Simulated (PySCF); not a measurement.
[V(NCS)6]3- holds V(III), d2, at total charge -3. The structure is a PBE0-D3(BJ)/def2-SVP, IEF-PCM water geometry optimised for multiplicity 3; coordination octahedral, point group C1, metal–donor distances 2.02–2.06 Å.

Method (PySCF 2.14, density fitting): CASSCF(2,5) with orbitals averaged over all microstates of the shell, strongly contracted NEVPT2 on the averaged canonical orbitals; basis x2c-TZVPall on the metal, x2c-SVPall elsewhere; spin-free X2C; IEF-PCM water; spin-orbit coupling by state interaction with the mean-field operator over all roots.

CASSCF energies above the lowest CASSCF root:

```csv
state,CASSCF / cm⁻¹
3T1g-like,0
3T1g-like,183
1T2g-like,13095
1T2g-like,13346
1T2g-like,13348
1Eg-like,13385
1Eg-like,13680
3T2g-like,15918
3T2g-like,16759
3T2g-like,16762
1A1g-like,28040
3T1g-like,28587
3T1g-like,28590
3T1g-like,29836
1T2g-like,30984
1T2g-like,31662
1T2g-like,31665
1T1g-like,34512
1T1g-like,34516
3A2g-like,34538
1T1g-like,35681
1Eg-like,49818
```

Question: How does dynamic correlation (SC-NEVPT2) move these states?

Answer: 
```tsv
state	NEVPT2 / cm⁻¹	shift / cm⁻¹
3T1g-like	0	0
3T1g-like	191	+8
1T2g-like	11099	-1996
1T2g-like	11314	-2033
1T2g-like	11318	-2030
1Eg-like	11230	-2154
1Eg-like	11495	-2185
3T2g-like	18812	+2894
3T2g-like	19730	+2971
3T2g-like	19733	+2972
1A1g-like	24541	-3499
3T1g-like	28268	-319
3T1g-like	28272	-318
3T1g-like	29556	-281
1T2g-like	31504	+520
1T2g-like	32231	+569
1T2g-like	32235	+570
1T1g-like	34850	+338
1T1g-like	34854	+338
3A2g-like	40171	+5633
1T1g-like	36011	+330
1Eg-like	52822	+3004
```

3T1g-like (191 cm⁻¹) lies within 300 cm⁻¹ of 3T1g-like at NEVPT2 level, inside the method's error: they are parts of one split term, whose order is undecided. NEVPT2 lifts 3T2g-like from 15918 to 18812 cm⁻¹; on the d shell alone it tends to overshoot states that fill the eg-type orbitals. NEVPT2 on the d shell alone tends to put d–d bands too high for such charged or covalently bound ions.

A run of the PySCF calculation behind this (19 atoms in its input) took 2.6 min (wall time) on one thread of Arm Neoverse V1, with a peak memory of 1.2 GiB. The host was shared, so the time is rough.
